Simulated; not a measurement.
A set of 12 reactions (hydrolysis), with CCSD(T)/CBS values in kJ/mol:

```
                                                           reaction     ΔE
`C[O][Hf]([SH])([Cl])[Cl]` + H₂O → `C[O][Hf]([OH])([Cl])[Cl]` + H₂S  -37.2
                                    `CB(C)CO` + H₂O → `OCO` + `CBC`   51.2
                    `C=C=N[SiH](F)F` + H₂O → `O[SiH](F)F` + `C=C=N`  -43.9
              `C[NH][SnH2][CH]=O` + H₂O → `C[NH][SnH2][OH]` + `C=O`  -52.2
              `N[Si](F)([SiH3])S` + H₂O → `O[Si](F)([SiH3])S` + NH₃  -40.1
                           `BrC[SiH2]Br` + H₂O → `O[SiH2]CBr` + HBr   10.4
                                  `CB(N)Br` + H₂O → `CB(O)Br` + NH₃   -9.0
             `O[SiH](O)S[SiH2]Cl` + H₂O → `O[SiH2]S[SiH](O)O` + HCl   -2.9
         `O[SiH](Br)[O][AlH2]` + H₂O → `O[SiH](O)Br` + `[OH][AlH2]`   28.5
                        `FC#[C][GeH3]` + H₂O → `OC#[C][GeH3]` + H–F  -42.7
         `[OH][InH][CH2][SiH3]` + H₂O → `[OH][InH][OH]` + `C[SiH3]`  -36.7
             `[OH][Ga]([F])[SH]` + H₂O → `[OH][Ga]([OH])[SH]` + H–F   24.7
```

Computed with an electronic-structure code on PBE0-D4/def2-TZVP structures; ΔE is electronic, products minus reactants. CCSD(T)/CBS adds triple-zeta CCSD(T) − MP2 to the extrapolated MP2 energy (def2 sets, frozen cores). This one scheme is used for every species. Functionals use def2-TZVPP. B3LYP here is the variant with VWN-RPA as its local correlation; programs differ in this. Elements past krypton have def2 core potentials. For Br, Ga, Ge, Hf, In, Sn outer-core shells are correlated without core-valence functions, which leaves a few kJ/mol of doubt a bond. Scalar relativity is left out up to krypton. Each species was taken in one conformer, which may not be the lowest.

(1) Give the mean, mean absolute and largest difference (level minus CCSD(T)/CBS, kJ/mol) for: PBE-D4, B3LYP-D4, ωB97X-V, B2PLYP, PBE, PBE0, B3LYP, HF/def2-TZVPP, MP2/def2-TZVPP, CCSD/def2-TZVPP, HF/def2-QZVPP, MP2/def2-QZVPP, SCS-MP2/def2-QZVPP, HF/CBS(def2). (Best estimate.)

The largest T1 diagnostic in the set is 0.017, for `[OH][InH][OH]` (customary mark 0.02).

CCSD(T)/CBS is a level of theory with its own doubt, and the functionals carry their triple-zeta basis error, so these figures describe this set and don't rank the functionals.

Answers

(1) The calculation gave: 
| level | mean | mean absolute | largest |
| --- | --- | --- | --- |
| PBE-D4 | 0.3 | 3.8 | 10.4 |
| B3LYP-D4 | -2.7 | 4.5 | -8.6 |
| ωB97X-V | -4.1 | 5.8 | -11.3 |
| B2PLYP | -5.2 | 6.5 | -12.5 |
| PBE | -2.0 | 4.9 | -13.0 |
| PBE0 | -1.2 | 3.4 | -8.8 |
| B3LYP | -6.3 | 8.5 | -16.7 |
| HF/def2-TZVPP | -8.8 | 11.6 | -28.5 |
| MP2/def2-TZVPP | -1.0 | 1.9 | -4.0 |
| CCSD/def2-TZVPP | -3.4 | 4.1 | -8.5 |
| HF/def2-QZVPP | -8.6 | 12.0 | -27.7 |
| MP2/def2-QZVPP | 0.5 | 2.0 | -4.0 |
| SCS-MP2/def2-QZVPP | -2.2 | 2.6 | -7.6 |
| HF/CBS(def2) | -8.5 | 12.0 | -27.6 |

Wall-clock times of runs on species here (2 to 14 atoms): PBE-D4/def2-TZVPP single point (35 runs), 0.2 to 12 s each on 2 to 4 threads, plus one NVIDIA H100 GPU for 3 of the runs; wB97X-V/def2-TZVPP single point (35 runs), 0.4 to 27 s each on 2 to 4 threads, plus one NVIDIA H100 GPU for 3 of the runs; MP2/def2-QZVPP single point (21 runs), 3 to 61 s each on 2 to 4 threads, plus one NVIDIA H100 GPU for 4 of the runs; PBE0-D4/def2-TZVP vibrational analysis (23 runs), 0.8 s to 2.7 min each on 2 to 4 threads, plus one NVIDIA H100 GPU for 2 of the runs. They ran on various AMD EPYC, Arm Neoverse and Intel Xeon processors (where recorded). Some hosts and some GPUs were shared, so the times are rough. The program was a development build.
